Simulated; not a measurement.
The gradient vanishes at this geometry of [NH4]+ (point group C4v).

```xyz
5

N      0.0000     0.0000     0.3732
H      0.9704     0.0000    -0.0933
H      0.0000     0.9704    -0.0933
H     -0.9704     0.0000    -0.0933
H      0.0000    -0.9704    -0.0933
```
Charge +1, spin multiplicity 1.

Problem. Is this stationary point a minimum or a saddle point for PBE-D3(BJ)/def2-TZVP, restricted? Give the evidence from the Hessian.

Solution. First-order saddle, 1441i cm⁻¹. Vibrational wavenumbers (cm⁻¹): 1441i, 596, 596, 1032, 1704, 2756 (the lowest ones). The lowest imaginary mode moves mainly H2, H3, H4, H5. Stepping along it and relaxing lowers the energy by 100.4 kcal/mol: the bonds are kept, in a shape that is tetrahedral (that point against this one: H–N 1.03 against 1.08 Å; sorted bond angles differing by up to 30°), and the point group is then Td (minimum). The finite-difference Hessian keeps the D3 coordination weights fixed.
